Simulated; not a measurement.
Problem. All-electron atom: Pa37+ in [Kr] 4d10 4f8. Calculated with a radial shooting solver on a logarithmic mesh with Libxc functionals: Dirac Kohn-Sham, BLYP, spin-unpolarised, spherical densities, finite nucleus; open shells fill j = l - 1/2 first; Fermi nuclear charge, rms radius 5.6995 fm. Some entries of the table are withheld. Estimate them.

| orbital | occ. | eigenvalue (eV) | <1/r> (bohr^-1) | <r^2> (bohr^2) |
|---|---|---|---|---|
| 1s1/2 | 2 | -114007.8 | 120.1 | 0.0002703 |
| 2s1/2 | 2 | -22308.64 | (1) | 0.003986 |
| 2p1/2 | 2 | -21575.56 | 30.29 | 0.002749 |
| 2p3/2 | 4 | -17947.40 | 22.51 | 0.003914 |
| 3s1/2 | 2 | -6602.571 | 11.08 | 0.02563 |
| 3p1/2 | 2 | -6266.506 | 10.99 | 0.02302 |
| 3p3/2 | 4 | -5427.254 | 8.943 | 0.02903 |
| 3d3/2 | 4 | -4887.871 | 8.839 | 0.02179 |
| 3d5/2 | 6 | -4716.184 | 8.420 | 0.02339 |
| 4s1/2 | 2 | -2577.130 | 4.913 | 0.1128 |
| 4p1/2 | 2 | -2425.203 | 4.819 | 0.1115 |
| 4p3/2 | 4 | -2187.937 | 4.124 | 0.1345 |
| 4d3/2 | 4 | -1944.714 | 3.975 | 0.1298 |
| 4d5/2 | 6 | -1898.649 | 3.833 | 0.1365 |
| 4f5/2 | 6 | -1588.414 | 3.623 | (2) |
| 4f7/2 | 2 | -1575.364 | 3.571 | (3) |

Solution. 
(1) 2s1/2 <1/r> (bohr^-1): 30.31
(2) 4f5/2 <r^2> (bohr^2): 0.1187
(3) 4f7/2 <r^2> (bohr^2): 0.1214

Timing: the calculation behind this took 0.12 s of wall time on one thread (processor not recorded).
